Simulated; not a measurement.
Reactions of GeH$_{5}$N (`[NH2][GeH3]`).

Computed with an electronic-structure code on PBE0-D4/def2-TZVP structures; ΔE is electronic, products minus reactants. CCSD(T)/CBS adds triple-zeta CCSD(T) − MP2 to the extrapolated MP2 energy (def2 sets, frozen cores). This one scheme is used for every species, atoms too. No spin–orbit coupling; open shells (•) take unrestricted orbitals. Spin–orbit coupling would lower the free atoms: clearly for Ge. Bonds to Ge are less sure, by a few kJ/mol each and by 10 to 20 or more in all where they break to atoms, as the def2 sets lack core-valence functions. Scalar relativity is left out up to krypton. Each species was taken in one conformer, which may not be the lowest.

Problem. Order these by ΔE at CCSD(T)/CBS, lowest first. (An estimate is asked.)
A. `[NH2][GeH3]` + H–F → `[F][GeH3]` + NH₃
B. `[NH2][GeH3]` → NH₃ + `[GeH2]`
C. `[NH2][GeH3]` → Ge• + 5 H• + N•
D. `[NH2][GeH3]` + `O[SiH](O)F` → `O[SiH](F)[O][GeH3]` + NH₃
E. `[NH2][GeH3]` → `[NH2][GeH]` + H₂
F. `[NH2][GeH3]` + `CO[SiH2]N` → `CO[SiH2][NH][GeH3]` + NH₃
G. `[NH2][GeH3]` + `CC(F)Cl` → `C[C](F)(Cl)[GeH3]` + NH₃

Solution. A (-0.55 eV), D (-0.46 eV), F (-0.13 eV), G (+0.24 eV), E (+1.00 eV), B (+1.70 eV), C (+20.90 eV).

Largest T1 diagnostic: 0.015, for `[NH2][GeH]`.

Wall-clock times of runs on species here: PBE0-D4/def2-TZVP vibrational analysis (10 runs), 0.15 s to 1.8 min each. They ran on 2 to 4 threads of AMD EPYC 7R13 or Intel Xeon Platinum 8581C (where recorded). Some shared hosts; development build.
